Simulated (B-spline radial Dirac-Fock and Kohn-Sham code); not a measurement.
The computed values come from an atomic code on a B-spline grid: Dirac-Fock ΔSCF + Breit + QED. Free neutral atoms.

**Question.** Order these X-ray lines by photon energy, lowest first.
A. Am Kβ1
B. At Kβ2''
C. Po Kα2
D. Ac Kα2
E. Es Kβ2''
F. Cf Kβ1

**Answer.** C (76856.6 eV), D (87669.7 eV), B (94813.6 eV), A (120261.0 eV), F (129809.3 eV), E (136699.2 eV).
